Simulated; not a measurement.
`N[C@H]1O[Si@@H]1[SiH3]`. Total charge 0; spin multiplicity 1.

```json
{"atom": "N1", "x (Å)": "0.361", "y (Å)": "-0.437", "z (Å)": "2.484"}
{"atom": "C2", "x (Å)": "0.472", "y (Å)": "0.152", "z (Å)": "1.217"}
{"atom": "O3", "x (Å)": "1.394", "y (Å)": "-0.490", "z (Å)": "0.226"}
{"atom": "Si4", "x (Å)": "-0.175", "y (Å)": "-0.544", "z (Å)": "-0.337"}
{"atom": "Si5", "x (Å)": "-0.713", "y (Å)": "0.729", "z (Å)": "-2.217"}
{"atom": "H6", "x (Å)": "1.212", "y (Å)": "-0.348", "z (Å)": "3.026"}
{"atom": "H7", "x (Å)": "0.084", "y (Å)": "-1.407", "z (Å)": "2.456"}
{"atom": "H8", "x (Å)": "0.694", "y (Å)": "1.215", "z (Å)": "1.278"}
{"atom": "H9", "x (Å)": "-0.827", "y (Å)": "-1.880", "z (Å)": "-0.276"}
{"atom": "H10", "x (Å)": "-2.193", "y (Å)": "0.813", "z (Å)": "-2.348"}
{"atom": "H11", "x (Å)": "-0.149", "y (Å)": "2.095", "z (Å)": "-2.063"}
{"atom": "H12", "x (Å)": "-0.159", "y (Å)": "0.101", "z (Å)": "-3.446"}
```

(1) What are the harmonic wavenumbers in cm⁻¹ at PBE0-D4/def2-TZVP (finite differences of forces, unscaled)? (Best estimate.)

(2) Is this a minimum?

(3) Give the ideal-gas thermochemistry at 298.15 K and 1 bar (rigid rotor, harmonic oscillator; point group C1, symmetry number 1).

## Answers

(1) The program gave: 84, 102, 131, 249, 355, 418, 433, 505, 526, 547, 680, 737, 755, 799, 873, 932, 933, 981, 1032, 1222, 1251, 1399, 1665, 2198, 2218, 2227, 2238, 3131, 3526, 3625.

(2) Yes, all 30 modes are real.

(3) Zero-point energy 214.0 kJ/mol; H(298) − E = 236.7 kJ/mol; entropy 357.5 J/(mol·K), of which translation 166.9, rotation 114.0, vibration 76.6; G(298) − E = 130.1 kJ/mol. Modes under 100 cm⁻¹ are hindered rotations or soft bends, so the harmonic entropy is rough.

Wall-clock times of runs on this molecule (12 atoms): PBE0-D4/def2-TZVP relaxation, 51 s; PBE0-D4/def2-TZVP vibrational analysis, 3.1 min. They ran on 4 threads of Arm Neoverse V1. The hosts were shared, and the program was a development build.
